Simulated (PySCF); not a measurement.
Point-charge models of `C1(=CC[P@](=O)(C1)C)C` against its computed dipole.

Coordinates (GFN2-xTB, Å) and charges (e) from the PBE0/pcSseg-1 density (PySCF):

```
atom       x       y       z  Mulliken      IAO  Hirshfeld  ESP-fitted
  C1  -2.371   0.964   0.074   -0.1264  -0.4253    -0.1162     -0.7130
  C2  -1.153   0.103   0.077   -0.4126  +0.0139    +0.0075     +0.2595
  C3  -0.851  -0.811  -0.837   -0.0609  -0.1812    -0.0614     -0.2479
  C4   0.415  -1.585  -0.654   -0.3838  -0.5309    -0.1189     -0.3114
  P5   1.354  -0.555   0.555   +0.8363  +1.5299    +0.4408     +0.8962
  C6   2.207   0.728  -0.436   -0.4651  -0.6918    -0.1626     -0.5561
  O7   2.225  -1.245   1.513   -0.5961  -0.9176    -0.4160     -0.6686
  C8  -0.171   0.255   1.204   -0.3470  -0.5356    -0.1188     -0.3644
  H9  -2.092   2.017   0.019   +0.1245  +0.1493    +0.0464     +0.2011
 H10  -2.935   0.822   0.995   +0.1270  +0.1521    +0.0477     +0.2049
 H11  -3.013   0.727  -0.771   +0.1137  +0.1486    +0.0471     +0.1876
 H12  -1.483  -1.023  -1.687   +0.0787  +0.1453    +0.0453     +0.1447
 H13   0.955  -1.747  -1.589   +0.1507  +0.1550    +0.0488     +0.1231
 H14   0.230  -2.563  -0.199   +0.1768  +0.1686    +0.0524     +0.1257
 H15   1.532   1.211  -1.136   +0.1442  +0.1619    +0.0452     +0.1276
 H16   2.625   1.460   0.252   +0.1586  +0.1683    +0.0553     +0.1647
 H17   3.024   0.249  -0.973   +0.1595  +0.1689    +0.0557     +0.1668
 H18  -0.495  -0.294   2.094   +0.1777  +0.1690    +0.0539     +0.1324
 H19  -0.015   1.296   1.491   +0.1443  +0.1514    +0.0481     +0.1270
```

Problem. Form Σ q r in debye for every column and set it beside the full dipole.

Solution. The full density gives (-2.67, 2.18, -2.55) D, 4.28 D in size; dipole vectors point from the negative to the positive end.

```tsv
scheme	μx	μy	μz	size (D)	share of the full size (%)	angle to the full dipole (°)
Mulliken	-1.78	2.72	-2.16	3.91	91	15
IAO	-2.88	2.63	-3.01	4.92	115	3
Hirshfeld	-2.06	1.68	-1.90	3.27	76	1
ESP-fitted	-2.67	2.21	-2.56	4.31	101	0
```

Problem. Which set comes closest?

Solution. Length of the difference vector: ESP-fitted 0.03 D, IAO 0.68 D, Hirshfeld 1.02 D, Mulliken 1.10 D. Closest: ESP-fitted. 

Problem. What is left for the Hirshfeld atoms' own dipoles?

Solution. The shares of the density sum to the whole, so what Σ q r misses lies in dipoles about the nuclei. The atomic dipoles sum to (-2.67, 2.18, -2.55) − (-2.06, 1.68, -1.90) = (-0.61, 0.50, -0.65) D, 1.02 D in size.

Problem. With the origin at the mean of the coordinates, (-0.001, 0.000, 0.000) Å, which are the largest single terms, by size, of the ESP-fitted dipole along the direction of the full one?

Solution. O7 +9.38, C1 -6.58, P5 -6.27, H11 +2.44, H9 +2.24 D; all 19 atoms together +4.31 D. The single terms depend on the origin, their sum doesn't.

Problem. Give the size of the full dipole in other units.

Solution. 4.28 D = 1.685 au = 0.892 e·Å = 14.28 × 10⁻³⁰ C·m.

Isolated species at its GFN2-xTB geometry (one conformer only).

The run behind these numbers computed NMR shieldings as well. The run took 67 s (grids of density and orbitals included) on one thread of an Arm Neoverse N1, no GPU, on a shared host, and the process peaked at 0.89 GiB of memory.
